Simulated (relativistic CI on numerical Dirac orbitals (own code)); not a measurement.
**Level scheme of Th¹⁵⁺**

Method of calculation: Dirac-Coulomb-Breit CI, orbitals from a KLI potential per configuration, model QED (radiative potential, 1s self-energy scaled to tabulated hydrogen-like ionisation energies), unscaled Slater integrals (own radial code, finite nucleus).

Configuration list (outside the closed core [Kr] 4d10): 4f14.5s2.5p6.5d7, 4f14.5s2.5p6.5d6.5f, 4f14.5s2.5p5.5d8, 4f14.5s2.5p6.5d6.6s, 4f14.5s2.5p4.5d9, 4f14.5s2.5p6.5d6.6p, 4f14.5s2.5p6.5d6.5g, 4f14.5s2.5p6.5d5.6s2, 4f14.5s.5p6.5d8, 4f14.5s2.5p6.5d5.5f.6s, 4f14.5s2.5p6.5d6.6d, 4f14.5s2.5p6.5d5.6p2, 4f14.5s2.5p6.5d6.7s, 4f14.5p6.5d9, 4f14.5s.5p5.5d9, 4f13.5s2.5p6.5d8. Levels of other configurations are missing.

The lowest level is 4f14.5s2.5p6.5d7 4F_9/2, with 67 % of that term; Hund's rules for 4f14.5s2.5p6.5d7 give 4F with J = 9/2, in agreement.

```
No.     Configuration  Term     J  E (cm⁻¹)    %  Next component (%)  Landé g
  1  4f14.5s2.5p6.5d7    4F   9/2         0   67               29 2G    1.251
  2  4f14.5s2.5p6.5d7    2P   3/2     17759   49               25 2D    1.221
  3  4f14.5s2.5p6.5d7    2D   5/2     27125   47               26 4P    1.240
  4  4f14.5s2.5p6.5d7    4F   7/2     55436   89               10 2G    1.202
  5  4f14.5s2.5p6.5d7    4F   3/2     69355   37               34 4P    0.985
  6  4f14.5s2.5p6.5d7    2G   9/2     70288   37               34 2H    1.107
  7  4f14.5s2.5p6.5d7    4P   5/2     72186   59               28 4F    1.384
  8  4f14.5s2.5p6.5d7    4P   1/2     75727   54               46 2P    1.753
  9  4f14.5s2.5p6.5d7    2H  11/2     85029  100                        1.090
 10  4f14.5s2.5p6.5d7    2G   7/2     90848   55               42 2F    1.005
 11  4f14.5s2.5p6.5d7    2F   5/2     99579   69               26 2D    0.969
 12  4f14.5s2.5p6.5d7    2D   3/2    122514   63               25 4F    0.810
 13  4f14.5s2.5p6.5d7    4F   5/2    125326   53               41 2D    1.124
 14  4f14.5s2.5p6.5d7    2P   3/2    131643   32               27 4P    1.175
 15  4f14.5s2.5p6.5d7    2P   1/2    138295   54               46 4P    1.581
 16  4f14.5s2.5p6.5d7    2H   9/2    142076   62               34 2G    0.993
 17  4f14.5s2.5p6.5d7    2F   7/2    147216   57               35 2G    1.059
 18  4f14.5s2.5p6.5d7    2D   5/2    183997   75               18 2F    1.163
 19  4f14.5s2.5p6.5d7    2D   3/2    204431   59               19 4F    0.868
 20        5d6(5D).6s    6D   9/2    611068   51               34 4F    1.413
 21        5d6(5D).6s    4D   7/2    626276   26               22 2F    1.215
 22        5d6(3P).6s    4P   5/2    627005   43               23 6D    1.493
 23        5d6(3P).6s    2P   3/2    635812   25               21 4D    1.258
 24        5d6(3P).6s    4P   1/2    652704   35               34 6D    2.547
 25        5d6(5D).6s    6D   7/2    660306   67               12 4D    1.455
 26        5d6(5D).6s    6D   9/2    669910   32               21 2G    1.240
 27        5d6(5D).6s    6D   3/2    673490   43               17 4P    1.521
 28        5d6(5D).6s    4D   5/2    675906   45               20 6D    1.296
 29        5d6(5D).6s    4D   7/2    680184   44               25 4H    1.090
 30        5d6(5D).6s    4D   1/2    680892   51               23 2P    0.923
```

Energies count from the lowest computed level. Percentages are summed over parent terms; the parents shown are those of the largest component, closed shells are left out there.

The mean weight of the leading LS term, summed over parents, in these 30 levels is 53 %, and that of the leading jj configuration (from the same eigenvectors) 90 %, so jj coupling describes them better and the LS labels are nominal.

At this charge energies of transitions that change n are usually good to better than 1 %, and those within a shell (Δn = 0) to a few per cent. Terms inside the open d or f shell come out 10 to 20 % too wide with unscaled integrals. Levels and lines within the n = 5 or 6 shells can be off by up to 10 % or somewhat more, and those that change n by about 2 %, since core polarisation is missing.

LS names give the leading component of a level, which can be under half, so a name can repeat, a term be missing and a line seem to break the LS rules.

The calculation behind this needed 2.9 s of wall time on one thread (processor not recorded).
